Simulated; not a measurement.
The numbers below are computed, except where a source is named.
Ho VI, 62 electrons, occupied as [Xe] 4f7 6p1 (not the ground configuration). Code: a radial shooting solver on a logarithmic mesh with Libxc functionals. Model: scalar-relativistic Kohn-Sham, r2SCAN, spin-polarised, spherical densities, finite nucleus; open shells are filled with parallel spins first (spin-orbit coupling, left out, can overturn this in heavy ions); meta-GGA in the generalised Kohn-Sham scheme; Fermi nuclear charge, rms radius 5.2022 fm.

Radial electron density D(r) = 4 pi r^2 rho(r):

r (bohr)  D(r) (e/bohr)  spin D(r)
0.001827          12.79   0.000182
0.002475          19.92   0.000284
0.003328          29.76   0.000427
0.004475          42.73   0.000627
0.006016          58.23   0.000902
0.008088          74.03    0.00130
0.01087           86.12    0.00194
0.01462           90.13    0.00319
0.01981           85.25    0.00579
0.02664           79.79     0.0102
0.03582           86.90     0.0152
0.04815           108.0     0.0152
0.06474           120.4    0.00523
0.08704           105.4     0.0112
0.117             90.90      0.156
0.1586            104.6      0.771
0.2132            97.39       2.38
0.2867            56.82       5.51
0.3855            49.72       9.38
0.5182            55.16       10.8
0.6967            33.39       8.45
0.9368            16.89       4.72
1.27              10.53       1.50
1.707             4.075      0.173
2.295             1.044      0.406
3.085            0.5037      0.472
4.148            0.1307      0.130
5.577          0.007759    0.00776

D(r) has 4 maxima, at r = 0.0143, 0.0637, 0.177, 0.478 bohr, and minima at 0.0273, 0.116, 0.345 bohr, inside which lie 1.93, 11.10, 29.43 electrons.

Run time: the calculation behind this took 0.17 s on one thread (processor not recorded).
